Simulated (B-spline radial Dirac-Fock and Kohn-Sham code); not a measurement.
Scattering functions of Cr⁵⁺

System: Cr⁵⁺, configuration 1s2 2s2 2p6 3s2 3p6 3d1.

Level of theory: Dirac-Fock orbitals of the configuration average with a finite nucleus; a radial B-spline solver. f₀ is the Fourier transform of the spherical electron density, S the Waller-Hartree incoherent function, and s = sin θ/λ.

```
s (Å⁻¹)      f₀       S
      0  19.000   0.000
   0.06  18.761   0.262
   0.07  18.677   0.354
   0.08  18.580   0.459
    0.1  18.350   0.704
   0.12  18.077   0.992
   0.14  17.764   1.316
   0.17  17.229   1.857
    0.2  16.629   2.444
   0.24  15.758   3.264
   0.29  14.606   4.296
   0.34  13.450   5.288
   0.41  11.925   6.561
   0.49  10.420   7.827
   0.59   8.963   9.141
   0.71   7.764  10.381
   0.84   6.919  11.413
   1.01   6.147  12.467
   1.21   5.366  13.486
   1.44   4.493  14.471
   1.73   3.494  15.452
   2.07   2.600  16.269
   2.47   1.936  16.900
```

f₀ starts at the number of electrons, 19, and has fallen to half at s ≈ 0.55 Å⁻¹. The sum of ⟨r²⟩ over the electrons is 9.096 bohr².

Values without a named source are computed, but for edge energies of neutral atoms, which are taken from tables.
